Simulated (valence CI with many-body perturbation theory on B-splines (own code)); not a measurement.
# Forbidden lines of Th L

Computed by relativistic CI+MBPT: five valence electrons over a frozen Dirac-Fock core [Kr], radial functions for each j: 7 s, 7 p, 8 d, 6 f, 4 g, 1 h, with the one-electron correlation potential Σ1 (screened to all orders), the two-electron term Σ2, the three-electron term Σ3, Breit, model QED; selected single and double excitations, second order for the rest (own B-spline code, finite nucleus).

The last digits are not significant, and no measured levels were compared; by estimate large intervals hold to a few tenths of a per cent, small ones and those within an open d or f shell to about a per cent. The list stops below the first excitations out of the core. Only levels of the ground parity were solved; by the run's estimate the other parity begins above the list, which can be wrong where configurations are misplaced.

Lines 1 to 50 of 120 in falling wavelength, among levels below 177.14 eV, chosen from the decays that carry over 1 % of a level's rate. Wavelengths and rates use the calculated energies. Electric multipoles are in the length gauge, E1 and E2 with the static RPA response of the core. Weak lines are less certain than strong ones. Lines between different terms over intervals too small for the method are left out, as are lines whose strength nearly cancels. The highest levels of a list are the least certain. Branching is blank where the lifetime is uncertain.

Levels are named by their leading jj configuration (3d3/2^4 stands for four electrons in 3d with j = 3/2), which in mixed levels can hold well under half, so a name can repeat and another be missing. Letters in brackets count levels of one name in rising energy.

```
λ vac (nm)                        Upper                        Lower  Type   A (s⁻¹)  Branch %
     993.9     (4d3/2^3 4d5/2^2) J=11/2  (4d3/2^3 4d5/2^2) J=7/2 [a]    E2  2.77e-07          
     501.7      (4d3/2^3 4d5/2^2) J=9/2     (4d3/2^3 4d5/2^2) J=11/2    M1  5.73e+01       7.0
     333.4      (4d3/2^3 4d5/2^2) J=9/2  (4d3/2^3 4d5/2^2) J=7/2 [a]    M1  2.27e+02      27.9
     262.1  (4d3/2^3 4d5/2^2) J=5/2 [b]  (4d3/2^3 4d5/2^2) J=3/2 [a]    M1  3.50e+02       1.5
     183.2      (4d3/2^3 4d5/2^2) J=1/2  (4d3/2^3 4d5/2^2) J=3/2 [a]    M1  3.00e+03      63.6
     161.9  (4d3/2^3 4d5/2^2) J=7/2 [b]  (4d3/2^3 4d5/2^2) J=7/2 [a]    M1  4.17e+02       1.4
     110.0  (4d3/2^3 4d5/2^2) J=3/2 [b]  (4d3/2^3 4d5/2^2) J=5/2 [b]    M1  1.18e+03       1.1
     107.9  (4d3/2^3 4d5/2^2) J=5/2 [b]  (4d3/2^3 4d5/2^2) J=5/2 [a]    M1  4.83e+03      20.5
     82.76  (4d3/2^2 4d5/2^3) J=3/2 [c]  (4d3/2^2 4d5/2^3) J=5/2 [c]    M1  6.80e+03       1.4
     77.48  (4d3/2^3 4d5/2^2) J=3/2 [b]  (4d3/2^3 4d5/2^2) J=3/2 [a]    M1  3.54e+03       3.4
     55.55  (4d3/2^2 4d5/2^3) J=5/2 [d]  (4d3/2^2 4d5/2^3) J=5/2 [b]    M1  1.12e+04       1.4
     54.46  (4d3/2^3 4d5/2^2) J=3/2 [b]  (4d3/2^3 4d5/2^2) J=5/2 [a]    M1  2.61e+03       2.5
     45.45  (4d3/2^2 4d5/2^3) J=5/2 [d]  (4d3/2^2 4d5/2^3) J=7/2 [a]    M1  1.05e+04       1.3
     35.75  (4d3/2^2 4d5/2^3) J=1/2 [a]  (4d3/2^3 4d5/2^2) J=3/2 [b]    M1  1.30e+05       6.7
     34.68  (4d3/2^2 4d5/2^3) J=3/2 [a]  (4d3/2^3 4d5/2^2) J=3/2 [b]    M1  5.91e+04       2.3
     34.28  (4d3/2^2 4d5/2^3) J=5/2 [b]  (4d3/2^3 4d5/2^2) J=3/2 [b]    M1  6.84e+04       4.7
     32.04       (4d3/2 4d5/2^4) J=11/2  (4d3/2^2 4d5/2^3) J=9/2 [c]    M1  2.35e+04       1.1
     30.19  (4d3/2^2 4d5/2^3) J=5/2 [c]  (4d3/2^3 4d5/2^2) J=3/2 [b]    M1  3.59e+05      20.2
     30.14  (4d3/2^2 4d5/2^3) J=3/2 [b]  (4d3/2^3 4d5/2^2) J=3/2 [b]    M1  7.37e+03       1.1
     29.59  (4d3/2^2 4d5/2^3) J=9/2 [a]  (4d3/2^3 4d5/2^2) J=7/2 [b]    M1  1.35e+05      12.9
     29.19  (4d3/2^2 4d5/2^3) J=7/2 [a]  (4d3/2^3 4d5/2^2) J=5/2 [b]    M1  2.45e+05      15.7
     29.15  (4d3/2^2 4d5/2^3) J=5/2 [a]  (4d3/2^3 4d5/2^2) J=3/2 [a]    M1  6.77e+04       2.5
     28.57  (4d3/2^2 4d5/2^3) J=5/2 [a]  (4d3/2^3 4d5/2^2) J=7/2 [a]    M1  1.73e+05       6.4
     28.56    (4d3/2 4d5/2^4) J=3/2 [a]  (4d3/2^2 4d5/2^3) J=1/2 [b]    M1  6.62e+04       1.9
     28.23  (4d3/2^2 4d5/2^3) J=1/2 [a]      (4d3/2^3 4d5/2^2) J=1/2    M1  5.11e+05      26.2
     28.15  (4d3/2^3 4d5/2^2) J=5/2 [a]        (4d3/2^4 4d5/2) J=5/2    M1  1.39e+06     100.0
     27.98  (4d3/2^2 4d5/2^3) J=1/2 [b]  (4d3/2^3 4d5/2^2) J=3/2 [b]    M1  4.52e+04       3.6
     27.96  (4d3/2^2 4d5/2^3) J=7/2 [a]      (4d3/2^3 4d5/2^2) J=9/2    M1  3.49e+05      22.4
     27.56  (4d3/2^2 4d5/2^3) J=3/2 [a]      (4d3/2^3 4d5/2^2) J=1/2    M1  1.32e+05       5.1
     27.50     (4d3/2^2 4d5/2^3) J=11/2      (4d3/2^3 4d5/2^2) J=9/2    M1  1.51e+05      14.5
     27.33  (4d3/2^2 4d5/2^3) J=5/2 [b]  (4d3/2^3 4d5/2^2) J=7/2 [b]    M1  1.52e+05      10.5
     27.31    (4d3/2 4d5/2^4) J=7/2 [a]  (4d3/2^2 4d5/2^3) J=5/2 [c]    M1  2.56e+05       9.3
     27.06    (4d3/2 4d5/2^4) J=5/2 [a]  (4d3/2^2 4d5/2^3) J=3/2 [a]    M1  3.02e+05       7.6
     27.05  (4d3/2^2 4d5/2^3) J=9/2 [a]      (4d3/2^3 4d5/2^2) J=9/2    M1  1.35e+04       1.3
     26.93        (4d3/2 4d5/2^4) J=9/2  (4d3/2^2 4d5/2^3) J=7/2 [c]    M1  2.00e+05      10.2
     26.57    (4d3/2 4d5/2^4) J=3/2 [a]  (4d3/2^2 4d5/2^3) J=5/2 [c]    M1  2.84e+05       8.3
     26.36  (4d3/2^2 4d5/2^3) J=3/2 [a]  (4d3/2^3 4d5/2^2) J=5/2 [b]    M1  4.45e+05      17.3
     26.30    (4d3/2 4d5/2^4) J=7/2 [a]  (4d3/2^2 4d5/2^3) J=9/2 [b]    M1  2.30e+05       8.3
     26.14  (4d3/2^2 4d5/2^3) J=5/2 [b]  (4d3/2^3 4d5/2^2) J=5/2 [b]    M1  5.18e+05      35.6
     26.07     (4d3/2^2 4d5/2^3) J=11/2     (4d3/2^3 4d5/2^2) J=11/2    M1  8.94e+05      85.5
     25.80  (4d3/2^2 4d5/2^3) J=7/2 [a]  (4d3/2^3 4d5/2^2) J=7/2 [a]    M1  5.62e+05      36.1
     25.71    (4d3/2 4d5/2^4) J=5/2 [b]  (4d3/2^2 4d5/2^3) J=7/2 [c]    M1  1.43e+05       6.7
     25.66  (4d3/2^2 4d5/2^3) J=9/2 [a]     (4d3/2^3 4d5/2^2) J=11/2    M1  3.48e+05      33.3
     25.58       (4d3/2 4d5/2^4) J=11/2  (4d3/2^2 4d5/2^3) J=9/2 [b]    M1  2.04e+05       9.6
     25.56  (4d3/2^2 4d5/2^3) J=9/2 [b]  (4d3/2^3 4d5/2^2) J=7/2 [b]    M1  1.54e+05       9.3
     25.15  (4d3/2^2 4d5/2^3) J=5/2 [a]  (4d3/2^3 4d5/2^2) J=5/2 [a]    M1  2.46e+06      90.8
     25.03  (4d3/2^2 4d5/2^3) J=7/2 [b]  (4d3/2^3 4d5/2^2) J=7/2 [b]    M1  1.77e+05      34.1
     25.02  (4d3/2^2 4d5/2^3) J=9/2 [a]  (4d3/2^3 4d5/2^2) J=7/2 [a]    M1  5.47e+05      52.4
     24.82  (4d3/2^3 4d5/2^2) J=7/2 [a]        (4d3/2^4 4d5/2) J=5/2    M1  6.38e+05      99.8
     24.67  (4d3/2^2 4d5/2^3) J=5/2 [c]  (4d3/2^3 4d5/2^2) J=7/2 [b]    M1  5.33e+05      30.0
```

Timing: the calculation behind this took 4 min (wall time) on one thread of Arm Neoverse V1. The host was shared with other jobs.
